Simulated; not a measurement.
Input (CCSD(T)/def2-SVPD):

Input:
```yaml
crystal:
  periodic: [false, false, false]
  atoms:
    - {symbol: Mg, position_ang: [-0.00000000, -0.00000000, -0.73115577]}
    - {symbol: F, position_ang: [0.00000000, 0.00000000, 0.97487436]}
basis:
  gaussian:
    orbitals: def2-SVPD
total_charge: 1
magnetization: {spin_polarized: false}
correlation: {method: ccsd_t, electrons: outside_noble_gas}
output: {forces: true}
```

Output:

```
WARN dft: RAYON_NUM_THREADS=1 ignored (pool sized by the plan → 1); use --threads N
Functional definition: HF
integrals: 0.01 GiB planned
381 factors; integrals over basis functions are off by at most 4.4e-4 eV
mean field: 0.07 GiB planned
mean field evaluation 1: about -8117.3287 eV, gradient 7.9e1 eV
mean field evaluation 2: about -8117.3361 eV, gradient 7.9e1 eV
mean field evaluation 4: about -8127.2900 eV, gradient 4.1e0 eV
mean field evaluation 8: about -8127.3143 eV, gradient 8.8e-2 eV
mean field evaluation 16: about -8127.2970 eV, gradient 3.9e-1 eV
mean field -8127.31442657 eV, -298.6732962847 hartree, gradient 1.9e-6 eV, S^2 0.000000; 0 other end points of the search recorded, 0 dependent functions left out
6 core orbitals not correlated
reference -8127.31442657 eV, -298.6732962847 hartree; 4, 4 occupied and 34, 34 virtual orbitals, 381 factors
densities: 0.07 GiB planned
second order -5.92899198 eV of doubles, -0.00000000 eV of singles
coupled cluster: 0.07 GiB planned
cycle   1  -5.74001407 eV  change    1.9e-1 eV  update   8.2e-2
cycle   2  -5.88791709 eV  change   -1.5e-1 eV  update   2.8e-2
cycle   3  -5.92283746 eV  change   -3.5e-2 eV  update   1.5e-2
cycle   4  -5.92631849 eV  change   -3.5e-3 eV  update   5.3e-3
cycle   5  -5.92205647 eV  change    4.3e-3 eV  update   2.1e-3
cycle   6  -5.92141993 eV  change    6.4e-4 eV  update   9.6e-4
cycle   7  -5.92196767 eV  change   -5.5e-4 eV  update   3.4e-4
cycle   8  -5.92203204 eV  change   -6.4e-5 eV  update   1.3e-4
cycle   9  -5.92198524 eV  change    4.7e-5 eV  update   5.1e-5
cycle  10  -5.92200659 eV  change   -2.1e-5 eV  update   2.0e-5
cycle  11  -5.92199806 eV  change    8.5e-6 eV  update   5.5e-6
perturbative correction -0.11989930 eV, -0.0044062179 hartree
the calculation of the forces begins
Total energy: -8133.35632392 eV, -298.8953319172 hartree
Atom 0 at    -0.000000    -0.000000    -0.731156 Å, force     0.000000    -0.000000    -0.609516 eV/Å
Atom 1 at     0.000000     0.000000     0.974874 Å, force    -0.000000     0.000000     0.609516 eV/Å
Dipole moment:     0.000000    -0.000000    -1.987806 e Å
```
